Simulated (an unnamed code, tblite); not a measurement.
Removing and adding an electron: C₁₇H₂₈O. The state is a triplet with charge 0. Geometry: PBE-D4/def2-SVP. The unnamed code, gas phase; energy differences of separate SCF runs; the oxidised species is a doublet (the quartet lies 1.88 eV higher at PBE0-D4/def2-TZVP); the reduced species is a doublet (the quartet lies 1.37 eV higher at PBE0-D4/def2-TZVP).

```xyz
46

C    -1.583    1.284    1.912
C     0.433    2.753    2.239
C    -0.674    2.580   -0.012
O    -0.423    0.164    0.091
C     1.599    1.521    0.352
C    -1.997   -2.238   -2.686
C     0.433   -1.374   -2.972
C     0.691    0.229    2.273
C     2.186   -0.926    0.595
C    -0.844   -3.108   -0.553
C    -0.918    2.614    1.509
C    -0.648    0.132    1.511
C    -2.043   -2.455   -1.148
C     1.352    1.572    1.878
C     0.224    1.376   -0.334
C     2.567    0.380   -0.018
C    -1.063   -1.120   -3.170
C     1.628   -0.958    1.978
H    -1.777    1.251    3.005
H    -2.558    1.163    1.396
H     0.271    2.783    3.338
H     0.921    3.711    1.959
H    -1.635    2.479   -0.559
H    -0.189    3.517   -0.359
H     0.699   -1.419   -1.898
H     2.040    2.487    0.018
H    -3.030   -2.003   -3.026
H    -1.723   -3.196   -3.184
H     1.041   -0.569   -3.437
H     0.744   -2.334   -3.437
H     0.458    0.240    3.361
H     2.513   -1.863    0.119
H    -0.075   -2.520   -0.030
H    -0.633   -4.171   -0.758
H    -1.580    3.466    1.770
H    -1.126   -0.852    1.699
H    -2.209   -1.467   -0.668
H    -2.945   -3.077   -0.938
H     2.326    1.675    2.408
H     0.353    1.259   -1.430
H     2.648    0.288   -1.122
H     3.590    0.689    0.328
H    -1.346   -0.174   -2.656
H    -1.263   -0.949   -4.251
H     1.103   -1.919    2.172
H     2.458   -0.921    2.734
```

The xTB rows come from tblite. B3LYP takes the VWN-RPA correlation. Correlated methods freeze 18 core orbitals. Single mean-field runs in def2-TZVP are fitted with def2-universal-jkfit. HOMO above LUMO, or a gap near zero within one spin, warns that the state may not be the lowest or that an electron is smeared out. In the triplet geometry the species has come apart into loosely held pieces. At PBE-D4/def2-TZVP a singlet of charge 0 lies 3.33 eV below the triplet, each at its own geometry. In the doublet geometry the species has come apart into loosely held pieces.

(1) Estimate orbital energies and vertical ionisation energies and electron affinities at: GFN1-xTB; GFN2-xTB; PBE-D4/def2-TZVP; r2SCAN-D4/def2-TZVP; B3LYP-D4/def2-TZVP; PBE0-D4/def2-TZVP; ωB97M-V/def2-TZVP; B2PLYP/def2-TZVP.

## Answers

(1) 
| level | −HOMO (eV) | vertical IE (eV) | −LUMO (eV) | vertical EA (eV) | HOMO–LUMO gap (eV) | IE − EA (eV) | remarks |
| --- | --- | --- | --- | --- | --- | --- | --- |
| GFN1-xTB | – | 11.35 | – | 6.41 | – | 4.94 | – |
| GFN2-xTB | – | 10.29 | – | 5.12 | – | 5.17 | – |
| PBE-D4/def2-TZVP | 3.74 | 6.12 | 2.08 | 0.20 | 1.66 | 5.93 | HOMO above zero (-1 doublet), gap within one spin near zero (+1 doublet) |
| r2SCAN-D4/def2-TZVP | 4.15 | 6.42 | 1.42 | -0.29 | 2.73 | 6.72 | HOMO above zero (-1 doublet), gap within one spin near zero (+1 doublet) |
| B3LYP-D4/def2-TZVP | 4.79 | 6.61 | 1.29 | -0.06 | 3.50 | 6.67 | HOMO above zero (-1 doublet) |
| PBE0-D4/def2-TZVP | 5.06 | 6.69 | 0.85 | -0.33 | 4.22 | 7.01 | HOMO above zero (-1 doublet) |
| ωB97M-V/def2-TZVP | 7.11 | 6.74 | -0.89 | -0.50 | 7.99 | 7.24 | – |
| B2PLYP/def2-TZVP | – | 6.68 | – | -0.51 | – | 7.20 | – |

Relaxing the reduced species (PBE-D4/def2-SVP) changes its energy by -0.13 eV at PBE-D4/def2-TZVP, so the adiabatic electron affinity to this nearest minimum is 0.33 eV. At PBE0-D4/def2-TZVP it is -0.17 eV. The highest occupied level of the relaxed charge -1 doublet lies above zero (up to 1.44 eV). Energy differences disagree on whether the electron is bound (positive means bound): 0.33 eV (each at its own geometry, to the charge 0 triplet, at PBE-D4/def2-TZVP), but -0.17 eV at PBE0-D4/def2-TZVP.     A HOMO above zero means that the electron is unbound at that level or that self-interaction error raises the level; the energy of removing that electron tells which. HOMO and LUMO are the levels of the spin that leaves or enters (xTB has no such levels and no spin-polarisation term). Other spin states of the ions may lie lower, which would lower the ionisation energy or raise the affinity. Raw xTB energy differences between charge states are shifted by several eV; the methods need an empirical correction for them. Sets without diffuse functions give affinities that are too small. A negative affinity means that the extra electron isn't bound; its size then hangs on the basis.

Run times (inputs of 46 atoms), wall time, on AMD EPYC 7R13, plus one NVIDIA H100 GPU: PBE0-D4/def2-TZVP single point in the unnamed code (3 runs), 7.5 to 13 s each on one NVIDIA H100 GPU, with 2 threads; PBE-D4/def2-TZVP single point in the unnamed code (4 runs), 5.5 to 10 s each on one NVIDIA H100 GPU, with 2 threads; B3LYP-D4/def2-TZVP single point in the unnamed code (3 runs), 6.5 to 11 s each on one NVIDIA H100 GPU, with 2 threads; r2SCAN-D4/def2-TZVP single point in the unnamed code (3 runs), 9.5 to 15 s each on one NVIDIA H100 GPU, with 2 threads; wB97M-V/def2-TZVP single point in the unnamed code (3 runs), 13 to 28 s each on one NVIDIA H100 GPU, with 2 threads. Each time covers all that its run computed. The hosts and some GPUs were shared, so the times are rough. The unnamed code was a development build.
